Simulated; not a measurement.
CH3ClGaI, SMILES `[CH3][Ga]([Cl])[I]`, charge 0, multiplicity 1.

Question: Give a relaxed structure at PBE0-D4/def2-TZVP. (Estimate.)

Answer: Computed: 
Cartesian coordinates in Å:
```
C -0.254 0.585 0.815
Ga 0.275 -0.551 -0.677
Cl 1.681 -2.149 -0.432
I -0.611 -0.291 -2.980
H -0.147 1.633 0.532
H -1.303 0.400 1.051
H 0.359 0.372 1.690
```

Wall-clock times of runs on this molecule (7 atoms): PBE0-D4/def2-TZVP relaxation, 43 s; PBE0-D4/def2-TZVP vibrational analysis, 4.1 min. They ran on 2 threads (processor not recorded). The program was a development build.
